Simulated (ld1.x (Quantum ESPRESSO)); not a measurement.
# Pseudopotential generation for Ni (Z = 28): RRKJ, LDA (PZ), scalar-relativistic.

The input file (ld1.x (Quantum ESPRESSO) 7.5):

```
&input
   title='Ni', zed=28., rel=1, dft='PZ', iswitch=3,
   config='[Ar] 3d9 4s1 4p0 4f-2',
   nld=4, rlderiv=1.35, eminld=-10.0, emaxld=5.0, deld=0.04
 /
 &inputp
   pseudotype=2, tm=.false., lloc=2,
   nlcc=.false.,
   file_pseudopw='Ni.UPF', file_wfcaegen='ae.wfc', file_wfcncgen='nc.wfc', file_beta='beta', file_chi='chi'
 /
4
3S  1  0   2.00   0.00  1.05  1.05  0.0
3P  2  1   6.00   0.00  1.05  1.05  0.0
4F  4  3  -2.00   0.30  1.25  1.25  0.0
3D  3  2   9.00   0.00  1.15  1.15  0.0
 &test
   configts(1)='3s2 3p6 3d9 4s1 4p0'
 /
```

Command:

```bash
ld1.x < Ni.in > Ni.out
```

Resulting log (shortened: banner, matrices, multipoles, cross overlaps and the repeated all-electron block are left out):

```
Program LD1 v.7.5
     --------------------------- All-electron run ----------------------------

     Ni
     scalar relativistic calculation

     atomic number is 28.00
     dft =PZ   lsd =0 sic =0 latt =0  beta=0.20 tr2=1.0E-14
     Exchange-correlation= PZ
                           (   1   1   0   0   0   0   0)
     mesh =1195 r(mesh) =  98.77016 a.u. xmin = -7.00 dx = 0.01250
     1 Ry =  13.60569312 eV, c = 137.03599908

     n l     nl                  e(Ry)          e(Ha)          e(eV)
     1 0     1S 1( 2.00)      -601.9664      -300.9832     -8190.1702
     2 0     2S 1( 2.00)       -71.6093       -35.8046      -974.2936
     2 1     2P 1( 6.00)       -61.6418       -30.8209      -838.6797
     3 0     3S 1( 2.00)        -7.7525        -3.8762      -105.4775
     3 1     3P 1( 6.00)        -4.8775        -2.4387       -66.3616
     3 2     3D 1( 9.00)        -0.3616        -0.1808        -4.9192
     4 0     4S 1( 1.00)        -0.3482        -0.1741        -4.7372
     4 1     4P 1( 0.00)        -0.0621        -0.0310        -0.8448

     final scf error:  7.4E-15 reached in  31 iterations

     Etot =   -3036.231706 Ry,   -1518.115853 Ha,  -41310.036848 eV

     Ekin =    3077.033820 Ry,    1538.516910 Ha,   41865.177882 eV
     Encl =   -7301.752566 Ry,   -3650.876283 Ha,  -99345.404667 eV
     Eh   =    1310.342508 Ry,     655.171254 Ha,   17828.118047 eV
     Exc  =    -121.855469 Ry,     -60.927734 Ha,   -1657.928110 eV

     normalization and overlap integrals

     s(1S/1S) =  1.000000  <r> =   0.0542  <r2> =    0.0039  r(max) =   0.0353
     s(2S/2S) =  1.000000  <r> =   0.2454  <r2> =    0.0711  r(max) =   0.2055
     s(2P/2P) =  1.000000  <r> =   0.2155  <r2> =    0.0570  r(max) =   0.1641
     s(3S/3S) =  1.000000  <r> =   0.7444  <r2> =    0.6414  r(max) =   0.6410
     s(3P/3P) =  1.000000  <r> =   0.7849  <r2> =    0.7301  r(max) =   0.6491
     s(3D/3D) =  1.000000  <r> =   1.1109  <r2> =    1.7680  r(max) =   0.6331
     s(4S/4S) =  1.000000  <r> =   2.9759  <r2> =   10.4264  r(max) =   2.3229
     s(4P/4P) =  1.000000  <r> =   4.8629  <r2> =   29.1391  r(max) =   3.5530

     ------------------------ End of All-electron run ------------------------

     --------------------- Generating NC pseudopotential ---------------------

      Generating local pot.: lloc=2, matching radius rcloc =   1.1500

      Wfc   3S  rcut= 1.044  Estimated cut-off energy=      120.43 Ry
      This function has    0 nodes for 0 < r <    1.044

      Wfc   3P  rcut= 1.044  Estimated cut-off energy=      165.32 Ry
      This function has    0 nodes for 0 < r <    1.044

      Wfc   4F  rcut= 1.243  Estimated cut-off energy=      180.38 Ry
      This function has    0 nodes for 0 < r <    1.243

     ------------------- End of pseudopotential generation -------------------

     Computing logarithmic derivative in   1.34860
     Computing logarithmic derivative in   1.34860
     Computing the partial wave expansion
     R is outside the sphere for l=    0 j= 0.00
     R is outside the sphere for l=    1 j= 0.00
       no projector for channel:   2
     R is outside the sphere for l=    3 j= 0.00

     ---------------------- Testing the pseudopotential ----------------------

     Ni
     scalar relativistic calculation

     atomic number is 28.00   valence charge is 18.00
     dft =PZ   lsd =0 sic =0 latt =0  beta=0.20 tr2=1.0E-14
     mesh =1195 r(mesh) =  98.77016 xmin = -7.00 dx = 0.01250

     n l     nl             e AE (Ry)        e PS (Ry)    De AE-PS (Ry)
     1 0     3S   1( 2.00)       -7.75245       -7.75245       -0.00001
     2 1     3P   1( 6.00)       -4.87749       -4.87750        0.00001
     3 2     3D   1( 9.00)       -0.36156       -0.36156        0.00001
     2 0     4S   1( 1.00)       -0.34818       -0.35611        0.00793  !
     3 1     4P   1( 0.00)       -0.06209       -0.06014       -0.00195

     eps = 8.2E-15  iter = 23

     Etot =   -3036.231706 Ry,   -1518.115853 Ha,  -41310.036848 eV
     Etotps =  -337.391207 Ry,    -168.695603 Ha,   -4590.441220 eV

     Ekin =     190.205011 Ry,      95.102505 Ha,    2587.871007 eV
     Encl =    -848.759564 Ry,    -424.379782 Ha,  -11547.962161 eV
     Ehrt =     299.394783 Ry,     149.697392 Ha,    4073.473543 eV
     Ecxc =     -32.816745 Ry,     -16.408372 Ha,    -446.494562 eV
     Epseu=      54.585308 Ry,      27.292654 Ha,     742.670952 eV

     ---------------------- End of pseudopotential test ----------------------
```

Generation and configuration tests took about 2.2 s on one core of a shared server CPU.
